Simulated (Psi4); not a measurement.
H₈Ga₂N₂, singlet, geometry from GFN2-xTB (such geometries of metal compounds can be far from the true shape). Base run: R2SCAN/STO-3G (Psi4).

Input for Psi4:
```
memory 2 GB

molecule mol {
0 1
  Ga    1.433257   -0.049141   -0.012427
  Ga   -1.433306    0.049058    0.004694
  N     0.048927    1.428563   -0.001842
  H     0.065426    2.051404   -0.811816
  H     0.074824    2.042069    0.815184
  H     2.195824   -0.060525    1.328230
  H     2.146227   -0.088494   -1.379180
  N    -0.048752   -1.428266    0.029461
  H    -0.075434   -2.068357   -0.766675
  H    -0.064204   -2.024080    0.859737
  H    -2.178815    0.089336    1.354358
  H    -2.163554    0.059145   -1.353439
}

set basis sto-3g
set reference rks

energy('r2scan')
print_variables()
```

Variants of this job, named by their change:

```csv
change,ΔE vs base (kcal/mol),<S^2>,SCF cycles,outcome
base,0.000,0.000,13,converged
charge = 1; multiplicity = 4,…,…,20,converged
charge = -1; multiplicity = 2,145.8,0.753,19,converged
charge = 1; multiplicity = 2,65.1,0.752,79,converged
charge = 2; multiplicity = 1,-,-,-,not converged
charge = 0; multiplicity = 3,-,-,-,not converged
reference = unrestricted,0.000,0.000,13,converged
charge = 0; multiplicity = 5,-,-,-,not converged
```

Some entries are withheld; supply them.


- charge = 1; multiplicity = 4, ΔE vs base (kcal/mol): 180.1
- charge = 1; multiplicity = 4, <S^2>: 3.758

Open shells are given as the SCF converged; they aren't shown to be the lowest states, and a large step between rows can be another state.

All states are at the same geometry, so the differences are vertical. STO-3G is a minimal basis and describes gallium poorly: 65.1 kcal/mol is far too low for the ionisation energy of such a molecule, and both cation rows show what this level gives, not the real ion's energies. Another spin state of an ion may lie lower. Anions depend strongly on diffuse functions, and one that lies above the neutral species isn't bound at this level. A row whose <S^2> is well above S(S+1) is a mixture of spin states.
